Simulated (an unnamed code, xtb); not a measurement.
One start, two levels: [NbOF4]−, start shape: square pyramidal, F at the apex, trans F/F, F/O.

```xyz
6

Nb     0.0010    -0.0488    -0.0533
F      0.6997     1.4322     1.5056
F     -0.2610     1.2702    -1.8708
F     -2.2443     0.0243     0.2018
F     -0.0276    -1.9837     1.1160
O      1.8320    -0.6941    -0.8994
```
Charge -1, spin multiplicity 1.

With GFN2-xTB as run in xtb the first stationary point (minimum) lies 3.25 eV below the start; the intended bonds are there, in a shape that is square pyramidal, O at the apex; point group C4v.

Problem. What does PBE0-D3(BJ)/def2-TZVPD with def2 ECPs, restricted (unnamed code) give from the same start?

Solution. The same connectivity: the first stationary point (minimum) lies 6.94 eV below the start; the intended bonds are there, in a shape that is square pyramidal, O at the apex; point group C4v.
Distances (Å): Nb1–F2 1.928, Nb1–F3 1.928, Nb1–F4 1.928, Nb1–F5 1.928, Nb1–O6 1.708; angles (°): F2–Nb1–F3 85.6, F2–Nb1–F4 147.8, F2–Nb1–F5 85.6, F2–Nb1–O6 106.1, F3–Nb1–F4 85.6, F3–Nb1–F5 147.7, F3–Nb1–O6 106.1, F4–Nb1–F5 85.6, F4–Nb1–O6 106.1, F5–Nb1–O6 106.1.  Bonds are judged by distance (1.2 times the sum of covalent radii, 1.32 for bridging hydrogen, 1.5 where pieces are held stiffly; atoms across a flat four-ring of two O, N, S or halogen bridges, and doubly bridged s-block atoms, are not joined).
